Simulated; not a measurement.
Q: These are the eigenvalues of the occupied orbitals of an atom or ion with whole-number occupations (hartree). All-electron calculation, scalar-relativistic Kohn-Sham, Slater X-alpha with alpha = 0.917, spin-polarised, spherical densities, finite nucleus; Fermi nuclear charge, rms radius of each element as measured or else 0.836 A^(1/3) + 0.57 fm. Program: a radial shooting solver on a logarithmic mesh with Libxc functionals.

orbital  eigenvalue
1s down   -6103.869
1s up     -6103.869
2s up     -1212.806
2s down   -1212.802
2p up     -946.3937
2p down   -946.3901
3s up     -320.6012
3s down   -320.6001
3p up     -248.7761
3p down   -248.7750
3d up     -199.8885
3d down   -199.8862
4s up     -88.81966
4s down   -88.81668
4p up     -65.45304
4p down   -65.45009
4d up     -46.78098
4d down   -46.77756
4f up     -28.65760
4f down   -28.65460
5s up     -21.68681
5s down   -21.68064
5p up     -14.01464
5p down   -14.00906
5d up      -7.38679
5d down    -7.37981
6s up      -3.50082
6s down    -3.45066
6p up      -1.62893
6p down    -1.53280
5f up      -1.29816
5f down    -1.27419
7s up      -0.32950
6d up      -0.23956
7s down    -0.21255

Which element is it, and in what charge state? The configuration may be excited. Open shells, if any, are filled with parallel spins first.

A: Z = 106, seaborgium, charge 0: Sg in [Rn] 5f14 6d4 7s2. The list shows which subshells hold electrons but not how many an open one holds; the 1s level, -6103.9 hartree, gives Z - s = 110.5 by -(Z - s)^2/2, which with screening and relativity narrows Z to a few neighbours, and the depths of the outer levels then fix element, charge and occupations together.

Timing: the run behind this took 0.49 s of wall time on one thread (processor not recorded).
